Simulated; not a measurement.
Problem. Name a neutral molecule of C, S, Si and H with HOMO–LUMO gap (ωB97M-V/def2-TZVPP) between 10.10 and 10.40 eV and LUMO energy (PBE/def2-TZVPP) between -1.55 and -1.25 eV (PBE0-D4/def2-TZVP geometry).

Solution. `[SiH3]C1C=CS1` (10.17 eV, -1.35 eV); `C=C([SiH3])S` (10.34 eV, -1.49 eV); `C#CC1[SiH2]S1` (10.32 eV, -1.54 eV); `[SiH3]C1[SiH2]S1` (10.32 eV, -1.40 eV); `SC1[SiH2]S1` (10.22 eV, -1.49 eV); `[SiH3][SiH2]SCS` (10.25 eV, -1.50 eV). Other molecules can fit too; these were computed, each in one conformer that needn't be the lowest.

Wall-clock times of runs on species here: PBE0-D4/def2-TZVP vibrational analysis (6 runs), 2.4 to 3.8 min each. They ran on 2 to 4 threads of various Arm Neoverse and Intel Xeon processors. Shared hosts; development build.
